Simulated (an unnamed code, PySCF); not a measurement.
Process, species as SMILES: SC1CCCCC1 → SC1C[CH]CCC1 + H atom (the C-H bond at the site shown breaks; other sites are not compared here)
Each molecule is optimised on its own at B3LYP-D3(BJ)/def2-TZVP (unnamed code), one conformer each, not searched for the lowest. Frequencies are from the unnamed code or PySCF.

Quantity: bond dissociation energy (enthalpy at 298 K, with B3LYP-D3(BJ) rigid-rotor harmonic-oscillator terms), in kcal/mol. Valence correlation only, unless marked. UHF or UKS for open shells. No spin-orbit coupling. Non-relativistic. Basis-set limits of correlation are two-point, X^-3; Hartree-Fock from the larger set. [CCSD(T)-MP2]/basis is that difference in the basis named.

```csv
level,program,bond dissociation energy (kcal/mol)
HF/6-31G,unnamed code,72.5
HF/cc-pV(D+d)Z,unnamed code,73.2
PBE-D4/def2-TZVPD,unnamed code + dftd4,93.5
B97M-V/def2-TZVPD,unnamed code,95.8
B3LYP-D4/def2-TZVPD,unnamed code + dftd4,95.8
PBE0/STO-3G,unnamed code,124.8
PBE0/def2-QZVPP,unnamed code,93.8
BHLYP-D4/def2-TZVPD,unnamed code + dftd4,95.1
HSE06/def2-TZVPD,unnamed code,93.7
CAM-B3LYP-D3(BJ)/def2-TZVPD,unnamed code + dftd3,96.5
CAM-B3LYP/def2-TZVPD,unnamed code,96.1
LC-wPBE/def2-TZVPD,unnamed code,94.1
wB97X-V/def2-TZVPD,unnamed code,97.8
B2GP-PLYP/def2-TZVPD,unnamed code,96.2
B2PLYP-D4/def2-TZVPD,unnamed code + dftd4,96.2
B2PLYP/def2-TZVPD,unnamed code,95.8
MP2/STO-3G,unnamed code,113.0
MP2/cc-pV(T+d)Z,unnamed code,98.5
CCSD/cc-pV(D+d)Z,unnamed code,94.8
CCSD(T)/cc-pV(T+d)Z,unnamed code,98.3
"RI-MP2/CBS(cc-pV(T+d)Z,cc-pV(Q+d)Z)+[CCSD(T)-MP2]/cc-pV(T+d)Z",unnamed code,99.7
```
